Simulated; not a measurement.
Input for the program:
Input:
```yaml
crystal:
  periodic: [false, false, false]
  atoms:
    - {symbol: Ge, position_ang: [-0.00000000, -0.00000000, -1.58877700]}
    - {symbol: I, position_ang: [0.00000000, 0.00000000, 0.95926159]}
basis:
  gaussian:
    orbitals: def2-SVP
hamiltonian:
  xc: pbe0
  dispersion: d4
magnetization: {spin_polarized: true, initial_magnetization: 1}
```

Task: What number of basis functions does PBE0-D4/def2-SVP run with an electronic-structure code give?

Result: 58

Task: Predict the <S^2> from PBE0-D4/def2-SVP.

Result: 0.754

Task: Give the total energy at the level PBE0-D4/def2-SVP.

Result: -2374.196833 Ha
